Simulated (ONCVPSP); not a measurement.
## Plane-wave convergence, ONCV potential for americium (Am)

- Element: americium
- Generator: ONCVPSP 4.0.1
- Type: optimised norm-conserving Vanderbilt (ONCV)
- Functional: PBE
- Relativity: scalar-relativistic
- Frozen core: [Xe] 4f14 5d10
- Valence charge: 17
- Reference configuration: 5f7 6s2 6p6 7s2
- Partial waves: 6s+7s: rc 1.90 bohr, ncon 4, nbas 8, qcut 5.2 1/bohr, 2 projectors; 6p: rc 2.20 bohr, ncon 4, nbas 9, qcut 4.9 1/bohr, 2 projectors, debl 2.4 Ha; d scattering state at 0.02 Ha: rc 1.80 bohr, ncon 4, nbas 7, qcut 6 1/bohr, 2 projectors, debl 2.2 Ha; 5f: rc 1.35 bohr, ncon 3, nbas 7, qcut 13.9 1/bohr, 2 projectors, debl 2.5 Ha
- Local potential: polynomial inside 1.25 bohr (lpopt 5, dvloc0 0 Ha)
- Core correction: Teter function, fcfact 5, rcfact 1.05

In the d channel the program set the typed energies aside and used 0.050, 2.250 Ha.

Question: For each optimised wave give the share of its norm inside rc, the residual kinetic energy above qcut (Ha) and the cutoffs (Ha) for errors of 10, 1, 0.1 and 0.01 mHa per electron.

Answer:

```csv
wave,norm inside rc,residual KE,10 mHa,1 mHa,0.1 mHa,0.01 mHa
6s,0.880,3.0e-04,9.5,12.1,28.6,49.8
7s,0.041,1.0e-04,7.3,10.9,14.0,31.4
6p,0.802,9.4e-05,4.0,9.0,12.1,51.6
p projector 2,0.119,4.7e-04,5.3,10.8,25.5,66.4
d projector 1,0.195,2.1e-04,4.0,5.7,32.2,54.4
d projector 2,0.113,1.4e-02,20.5,64.4,75.0,98.7
5f,0.604,6.5e-07,51.1,62.7,72.4,80.5
f projector 2,0.068,1.8e-08,46.9,60.3,71.2,79.9
```

The occupied waves need 63 Ha and 72 Ha for 1 and 0.1 mHa. Note: ghosts flagged at negative energy: s at -121.6 eV; GHOST(+) flagged for p at 44.3 eV, d at 107.1 eV. A true bound ghost makes a file unfit for plane-wave use. 1 of 4 tests not solved or not reliable.

The ONCVPSP run behind this took 4.2 s of wall time on one thread (processor not recorded).
